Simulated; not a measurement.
C$_{2}$H$_{4}$FGaO (`F[CH]1O[CH2][GaH]1`). Total charge 0; spin multiplicity 1.

```xyz
9

F     0.7396    1.8937    0.4884
C    -0.3924    1.0961    0.2708
O    -0.3384    0.5222   -0.9903
C     0.3018   -0.7668   -0.8806
Ga   -0.0647   -0.7264    1.0945
H    -1.2504    1.7678    0.3318
H     1.3518   -0.7120   -1.1839
H    -0.2147   -1.4822   -1.5238
H    -0.1327   -1.5925    2.3932
```

Q: List the harmonic frequencies (cm⁻¹, unscaled) at PBE0-D4/def2-TZVP. (Best estimate.)

A: Computed: 121, 156, 354, 438, 508, 530, 549, 662, 763, 941, 963, 1069, 1183, 1214, 1245, 1352, 1473, 1974, 3053, 3100, 3116.

Q: Is this a minimum?

A: Yes, all 21 modes are real.

Q: Give the ideal-gas thermochemistry at 298.15 K and 1 bar (rigid rotor, harmonic oscillator; point group C1, symmetry number 1).

A: Zero-point energy 148.1 kJ/mol; H(298) − E = 165.8 kJ/mol; entropy 325.2 J/(mol·K), of which translation 169.8, rotation 111.6, vibration 43.8; G(298) − E = 68.9 kJ/mol.

Wall times of runs on this molecule (9 atoms): PBE0-D4/def2-TZVP relaxation, 46 s; PBE0-D4/def2-TZVP vibrational analysis, 2.4 min. They ran on 4 threads of Arm Neoverse V1. The hosts were shared, so the times are rough. The program was a development build.
